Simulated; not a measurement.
Calculated with an electronic-structure code (gas phase, PBE0-D4/def2-TZVP geometries, no zero-point term in ΔE). CCSD(T)/CBS adds triple-zeta CCSD(T) − MP2 to the extrapolated MP2 energy (def2 sets, frozen cores). This one scheme is used for every species. DFT in def2-TZVPP. B3LYP here is the variant with VWN-RPA as its local correlation; programs differ in this.

Consider the formal exchange of groups at a C–C bond: `C=C(C)C#CC` + `[AlH3]` → `C=[C](C)[AlH2]` + `C#CC`.

```csv
level,ΔE (kJ/mol),difference from CCSD(T)/CBS
PBE-D4,0.3,10.2
r2SCAN-D4,-2.0,7.9
PBE0-D4,-1.1,8.8
B3LYP-D4,-2.7,7.2
ωB97X-V,-6.7,3.2
ωB97M-V,-10.9,-1.0
B2PLYP,-5.3,4.6
PBE,-0.4,9.5
r2SCAN,-2.7,7.2
PBE0,-1.8,8.1
B3LYP,-3.4,6.5
HF/def2-TZVPP,-6.2,3.7
MP2/def2-TZVPP,-4.5,5.4
SCS-MP2/def2-TZVPP,-4.7,5.2
CCSD/def2-TZVPP,-9.1,0.8
CCSD(T)/def2-TZVPP,-8.2,1.7
HF/def2-QZVPP,-6.4,3.5
MP2/def2-QZVPP,-5.5,4.4
SCS-MP2/def2-QZVPP,-5.9,4.0
HF/CBS(def2),-6.4,3.5
MP2/CBS(def2),-6.2,3.7
CCSD/CBS(def2),-10.8,-0.9
CCSD(T)/CBS,-9.9,0
```

Largest T1 diagnostic among the species: 0.011.

CCSD(T)/CBS has its own doubt, a few kJ/mol and more with outer-core shells, so smaller differences from it don't rank the levels.

Wall-clock times of runs on species here (4 to 14 atoms): PBE-D4/def2-TZVPP single point (4 runs), 0.4 to 3.3 s each; CCSD(T)/def2-TZVPP single point (4 runs), 0.85 s to 18 min each. They ran on 2 to 4 threads of Arm Neoverse V1 or Arm Neoverse V2 (where recorded). Some hosts were shared, and the program was a development build.
